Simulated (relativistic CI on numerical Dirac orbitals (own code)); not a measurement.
# Calculated levels, Pa87+

These numbers are calculated, not measured: Dirac-Coulomb-Breit CI, KLI orbitals optimised for each configuration, a model potential for QED, unscaled Slater integrals (own radial code, finite nucleus).

CI space (outside the closed core 1s2): 2s², 2s2p, 2p², 2p3s, 2p3p, 2s3s, 2s3p, 2s3d, 2s4s, 2s4p, 2s4d, 2s4f, 2s5s, 2s5p, 3s², 2s5d, 2s5f, 2s5g, 3s3p, 3p². Levels of other configurations are missing.

| No. | Configuration | Term | J | E (eV) | % | Next component (%) | jj configuration (%) |
| --- | --- | --- | --- | --- | --- | --- | --- |
| 1 | 2s² | ¹S | 0 | 0.0 | 99 | 1 2p² ³P | closed (99) |
| 2 | 2s2p | ³P° | 0 | 257.0 | 100 |  | 2s 2p1/2 (100) |
| 3 | 2s2p | ³P° | 1 | 297.2 | 68 | 32 ¹P° | 2s 2p1/2 (100) |
| 4 | 2p² | ³P | 0 | 703.3 | 67 | 32 ¹S | 2p1/2^2 (99) |
| 5 | 2s2p | ³P° | 2 | 4167.9 | 100 |  | 2s 2p3/2 (100) |
| 6 | 2s2p | ¹P° | 1 | 4288.6 | 68 | 32 ³P° | 2s 2p3/2 (100) |
| 7 | 2p² | ³P | 1 | 4553.5 | 100 |  | 2p1/2 2p3/2 (100) |
| 8 | 2p² | ¹D | 2 | 4570.0 | 66 | 34 ³P | 2p1/2 2p3/2 (100) |
| 9 | 2p² | ³P | 2 | 8485.7 | 66 | 34 ¹D | 2p3/2^2 (100) |
| 10 | 2p² | ¹S | 0 | 8576.6 | 67 | 33 ³P | 2p3/2^2 (100) |
| 11 | 2s3s | ³S | 1 | 18052.2 | 100 |  | 2s 3s (100) |
| 12 | 2s3s | ¹S | 0 | 18102.6 | 99 |  | 2s 3s (99) |
| 13 | 2s3p | ³P° | 1 | 18165.6 | 66 | 33 ¹P° | 2s 3p1/2 (99) |
| 14 | 2s3p | ³P° | 0 | 18168.0 | 100 |  | 2s 3p1/2 (100) |
| 15 | 2p3s | ³P° | 0 | 18362.0 | 100 |  | 2p1/2 3s (100) |
| 16 | 2p3s | ³P° | 1 | 18365.1 | 66 | 33 ¹P° | 2p1/2 3s (99) |
| 17 | 2p3p | ³D | 1 | 18428.4 | 74 | 22 ¹P | 2p1/2 3p1/2 (100) |
| 18 | 2p3p | ³P | 0 | 18509.3 | 67 | 32 ¹S | 2p1/2 3p1/2 (99) |
| 19 | 2s3p | ³P° | 2 | 19327.4 | 100 |  | 2s 3p3/2 (100) |
| 20 | 2s3p | ¹P° | 1 | 19336.8 | 67 | 33 ³P° | 2s 3p3/2 (100) |
| 21 | 2s3d | ³D | 1 | 19368.3 | 100 |  | 2s 3d3/2 (100) |
| 22 | 2s3d | ³D | 2 | 19373.4 | 64 | 35 ¹D | 2s 3d3/2 (100) |
| 23 | 2p3p | ³D | 2 | 19618.6 | 48 | 31 ¹D | 2p1/2 3p3/2 (94) |
| 24 | 2p3p | ³P | 1 | 19623.0 | 49 | 30 ³S | 2p1/2 3p3/2 (100) |
| 25 | 2s3d | ³D | 3 | 19656.4 | 100 |  | 2s 3d5/2 (100) |
| 26 | 2s3d | ¹D | 2 | 19681.7 | 60 | 34 ³D | 2s 3d5/2 (94) |
| 27 | 2p3s | ³P° | 2 | 22315.0 | 100 |  | 2p3/2 3s (100) |
| 28 | 2p3s | ¹P° | 1 | 22328.0 | 67 | 33 ³P° | 2p3/2 3s (100) |
| 29 | 2p3p | ³P | 1 | 22413.9 | 51 | 29 ³S | 2p3/2 3p1/2 (100) |
| 30 | 2p3p | ³D | 2 | 22414.1 | 49 | 33 ¹D | 2p3/2 3p1/2 (100) |
| 31 | 2p3p | ³D | 3 | 23554.4 | 100 |  | 2p3/2 3p3/2 (100) |
| 32 | 2p3p | ¹P | 1 | 23555.9 | 55 | 38 ³S | 2p3/2 3p3/2 (100) |
| 33 | 2p3p | ³P | 2 | 23597.3 | 66 | 34 ¹D | 2p3/2 3p3/2 (100) |
| 34 | 2p3p | ¹S | 0 | 23635.0 | 67 | 33 ³P | 2p3/2 3p3/2 (100) |
| 35 | 2s4s | ³S | 1 | 24163.4 | 100 |  | 2s 4s (100) |
| 36 | 2s4s | ¹S | 0 | 24182.2 | 100 |  | 2s 4s (100) |
| 37 | 2s4p | ³P° | 1 | 24207.5 | 67 | 33 ¹P° | 2s 4p1/2 (100) |
| 38 | 2s4p | ³P° | 0 | 24208.0 | 100 |  | 2s 4p1/2 (100) |
| 39 | 2s4p | ³P° | 2 | 24690.6 | 100 |  | 2s 4p3/2 (100) |
| 40 | 2s4p | ¹P° | 1 | 24693.7 | 67 | 33 ³P° | 2s 4p3/2 (100) |
| 41 | 2s4d | ³D | 1 | 24706.7 | 100 |  | 2s 4d3/2 (100) |
| 42 | 2s4d | ³D | 2 | 24708.7 | 64 | 36 ¹D | 2s 4d3/2 (100) |
| 43 | 2s4d | ³D | 3 | 24829.8 | 100 |  | 2s 4d5/2 (100) |
| 44 | 2s4d | ¹D | 2 | 24837.4 | 64 | 36 ³D | 2s 4d5/2 (100) |
| 45 | 2s4f | ³F° | 3 | 24839.7 | 58 | 42 ¹F° | 2s 4f5/2 (100) |
| 46 | 2s4f | ³F° | 2 | 24840.5 | 100 |  | 2s 4f5/2 (100) |
| 47 | 2s4f | ³F° | 4 | 24897.9 | 100 |  | 2s 4f7/2 (100) |
| 48 | 2s4f | ¹F° | 3 | 24899.9 | 58 | 42 ³F° | 2s 4f7/2 (100) |
| 49 | 2s5s | ³S | 1 | 26905.0 | 100 |  | 2s 5s (100) |
| 50 | 2s5s | ¹S | 0 | 26913.3 | 100 |  | 2s 5s (100) |
| 51 | 2s5p | ³P° | 1 | 26926.7 | 67 | 33 ¹P° | 2s 5p1/2 (100) |
| 52 | 2s5p | ³P° | 0 | 26927.0 | 100 |  | 2s 5p1/2 (100) |
| 53 | 2s5p | ³P° | 2 | 27170.9 | 100 |  | 2s 5p3/2 (100) |
| 54 | 2s5p | ¹P° | 1 | 27172.3 | 67 | 33 ³P° | 2s 5p3/2 (100) |
| 55 | 2s5d | ³D | 1 | 27178.9 | 100 |  | 2s 5d3/2 (100) |
| 56 | 2s5d | ³D | 2 | 27179.9 | 63 | 37 ¹D | 2s 5d3/2 (100) |
| 57 | 2s5d | ³D | 3 | 27242.1 | 100 |  | 2s 5d5/2 (100) |
| 58 | 2s5d | ¹D | 2 | 27245.7 | 63 | 37 ³D | 2s 5d5/2 (100) |
| 59 | 2s5f | ³F° | 3 | 27247.0 | 59 | 41 ¹F° | 2s 5f5/2 (100) |
| 60 | 2s5f | ³F° | 2 | 27247.3 | 100 |  | 2s 5f5/2 (100) |
| 61 | 2s5f | ³F° | 4 | 27276.9 | 100 |  | 2s 5f7/2 (100) |
| 62 | 2s5g | ³G | 4 | 27277.7 | 56 | 44 ¹G | 2s 5g7/2 (100) |
| 63 | 2s5f | ¹F° | 3 | 27278.0 | 59 | 41 ³F° | 2s 5f7/2 (100) |
| 64 | 2s5g | ³G | 3 | 27278.1 | 100 |  | 2s 5g7/2 (100) |
| 65 | 2s5g | ³G | 5 | 27295.5 | 100 |  | 2s 5g9/2 (100) |
| 66 | 2s5g | ¹G | 4 | 27295.8 | 56 | 44 ³G | 2s 5g9/2 (100) |

Energies count from the lowest computed level; ° marks odd parity. Filled j subshells are mostly left out of the jj labels.

The mean weight of the leading LS term, summed over parents, in these 66 levels is 80 %, and that of the leading jj configuration (from the same eigenvectors) 100 %, so jj coupling describes them better and the LS labels are nominal.

At this charge energies of transitions that change n are usually good to better than 1 %, and those within a shell (Δn = 0) to a few per cent.

LS names give the leading component of a level, which can be under half, so a name can repeat, a term be missing and a line seem to break the LS rules.

Run time: the run behind this took 2.3 s of wall time on one thread (processor not recorded).
